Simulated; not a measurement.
All-electron atom: neutral darmstadtium in [Rn] 5f14 6d9 7s1 (a chosen configuration; the ground configuration is not known). All-electron calculation, Dirac Kohn-Sham, LDA (Slater exchange, Perdew-Wang correlation), spin-unpolarised, spherical densities, finite nucleus; open shells are shared between the two j in proportion to 2j + 1; Fermi nuclear charge, rms radius 6.05 fm (estimated from 0.836 A^(1/3) + 0.57 fm). Program: a radial shooting solver on a logarithmic mesh with Libxc functionals.

Normalised radial functions P(r) = r R(r) (large component), r in bohr:

```
   r/bohr * 5f7/2, o 7s1/2 (the largest magnitude, 1.21, reaches the edge; | marks zero, & curves that meet)
 0.002908                             *o
 0.004814                             *o
 0.008033                             *o
   0.0133                            o*
  0.02201                           o *
  0.03644                            o|*
  0.06031                             | o*
  0.09984                             | o      *
   0.1653                          o  |               *
   0.2736                             |o     *
   0.4528         *                   |   o
   0.7496  *                   o      |
    1.241                 *           | o
     2.07                           * |               o
    3.427                             *          o
    5.673                             * o
    9.391                             &
    15.55                             &
```

5f7/2: eigenvalue -52.693 eV, 1 radial node at r = 0.314 bohr, <r> = 0.764 bohr, 90 % of the charge inside 1.16 bohr. 7s1/2: eigenvalue -8.290 eV, 6 radial nodes at r = 0.0106, 0.0464, 0.121, 0.261, 0.531, 1.16 bohr, <r> = 2.65 bohr, 90 % of the charge inside 3.91 bohr.

Timing: the run behind this took 0.29 s on one thread (processor not recorded).
